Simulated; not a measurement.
All-electron atom: Bk IV in [Rn] 5f8.

Method: Dirac Kohn-Sham, LDA (Slater exchange, Perdew-Zunger correlation), spin-unpolarised, spherical densities, finite nucleus; open shells fill j = l - 1/2 first; Fermi nuclear charge, rms radius 5.82 fm (estimated from 0.836 A^(1/3) + 0.57 fm); computed with a radial shooting solver on a logarithmic mesh with Libxc functionals.

Energy parts (hartree):
| part | energy |
|---|---|
| total | -32181.9128 |
| kinetic | 40562.8373 |
| electron-nucleus | -84055.1214 |
| Hartree | 11822.3597 |
| exchange-correlation | -511.9885 |

Orbitals (lengths in bohr, moments of r in powers of bohr):
| orbital | occ. | eigenvalue (hartree) | <r^4> | small-component weight |
|---|---|---|---|---|
| 1s1/2 | 2 | -4837.413 | 1.477e-07 | 1.44e-01 |
| 2s1/2 | 2 | -923.0200 | 0.00001947 | 3.43e-02 |
| 2p1/2 | 2 | -893.1821 | 0.00001090 | 3.46e-02 |
| 2p3/2 | 4 | -709.7714 | 0.00002261 | 2.86e-02 |
| 3s1/2 | 2 | -237.6687 | 0.0006910 | 1.19e-02 |
| 3p1/2 | 2 | -223.7370 | 0.0005781 | 1.19e-02 |
| 3p3/2 | 4 | -180.8982 | 0.0009820 | 1.01e-02 |
| 3d3/2 | 4 | -158.6870 | 0.0006123 | 9.98e-03 |
| 3d5/2 | 6 | -150.2614 | 0.0007101 | 9.55e-03 |
| 4s1/2 | 2 | -63.11026 | 0.01366 | 4.40e-03 |
| 4p1/2 | 2 | -56.67180 | 0.01367 | 4.31e-03 |
| 4p3/2 | 4 | -45.19672 | 0.02198 | 3.62e-03 |
| 4d3/2 | 4 | -34.92443 | 0.02232 | 3.41e-03 |
| 4d5/2 | 6 | -32.85391 | 0.02534 | 3.25e-03 |
| 4f5/2 | 6 | -19.30995 | 0.02463 | 2.91e-03 |
| 4f7/2 | 8 | -18.74646 | 0.02617 | 2.84e-03 |
| 5s1/2 | 2 | -15.13547 | 0.2293 | 1.50e-03 |
| 5p1/2 | 2 | -12.51792 | 0.2677 | 1.40e-03 |
| 5p3/2 | 4 | -9.61105 | 0.4362 | 1.15e-03 |
| 5d3/2 | 4 | -5.75879 | 0.6925 | 9.37e-04 |
| 5d5/2 | 6 | -5.32548 | 0.7998 | 8.81e-04 |
| 5f5/2 | 6 | -1.19057 | 5.160 | 4.56e-04 |
| 5f7/2 | 2 | -1.13278 | 5.850 | 4.34e-04 |
| 6s1/2 | 2 | -3.01193 | 5.372 | 3.69e-04 |
| 6p1/2 | 2 | -2.22782 | 8.360 | 2.99e-04 |
| 6p3/2 | 4 | -1.74830 | 15.21 | 2.21e-04 |
| 6d3/2 | 0 | -0.88339 | 57.32 | 1.12e-04 |
| 6d5/2 | 0 | -0.84503 | 66.43 | 1.04e-04 |
| 6f5/2 | 0 | -0.32825 | 1103 | 2.91e-05 |
| 6f7/2 | 0 | -0.32569 | 1150 | 2.93e-05 |
| 7s1/2 | 0 | -0.86818 | 142.3 | 7.66e-05 |
| 7p1/2 | 0 | -0.67671 | 250.2 | 6.05e-05 |
| 7p3/2 | 0 | -0.58953 | 397.5 | 5.06e-05 |

The highest occupied level is 5f7/2 at -30.825 eV. Summed over all electrons, <r^2> = 49.73 bohr^2, which gives a Langevin (diamagnetic) susceptibility term of -39.4 x 10^-6 cm^3/mol. The density falls to 0.001 e/bohr^3 at r = 3.42 bohr. The electron density at the nucleus is 9.411e+06 e/bohr^3.

Time and hardware: the run behind this took 0.21 s of wall time on one thread (processor not recorded).
